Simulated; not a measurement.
One change: `[SiH3]N[CH2][GeH3]` becomes `OCCN[SiH3]`.

PBE0-D4/def2-TZVP geometries, multiplicity 1. Each molecule was computed in one conformer, which needn't be the lowest.

Scalar relativity is left out up to krypton.

| property | `[SiH3]N[CH2][GeH3]` |
| --- | --- |
| LUMO energy (PBE0/def2-TZVPP) / eV | 0.24 |
| HOMO energy (B3LYP/def2-TZVPP) / eV | -6.53 |
| HOMO energy (ωB97M-V/def2-TZVPP) / eV | -9.02 |
| LUMO energy (ωB97M-V/def2-TZVPP) / eV | 1.81 |
| LUMO energy (PBE/def2-TZVPP) / eV | -0.59 |
| HOMO–LUMO gap (PBE/def2-TZVPP) / eV | 4.87 |

**Question.** What does the change do to each property? (Best estimate.)

**Answer.** Computed: 
| property | `OCCN[SiH3]` | shift |
| --- | --- | --- |
| LUMO energy (PBE0/def2-TZVPP) / eV | 0.47 | 0.23 |
| HOMO energy (B3LYP/def2-TZVPP) / eV | -6.57 | -0.04 |
| HOMO energy (ωB97M-V/def2-TZVPP) / eV | -9.12 | -0.10 |
| LUMO energy (ωB97M-V/def2-TZVPP) / eV | 1.98 | 0.17 |
| LUMO energy (PBE/def2-TZVPP) / eV | -0.37 | 0.22 |
| HOMO–LUMO gap (PBE/def2-TZVPP) / eV | 5.06 | 0.19 |

The zero-point energy changes by 54.8 kJ/mol with +3 modes.

B3LYP here is the variant with VWN-RPA as its local correlation; programs differ in this.

Positive LUMOs are unbound, so they and the gaps depend on the basis.

Wall times of runs on species here (13 to 14 atoms): PBE0-D4/def2-TZVPP single point (2 runs), 4 to 4.4 s each; PBE0-D4/def2-TZVP vibrational analysis (2 runs), 2.3 to 3.7 min each. They ran on 4 threads of Arm Neoverse V1 (where recorded). Some hosts were shared, so the times are rough. The program was a development build.
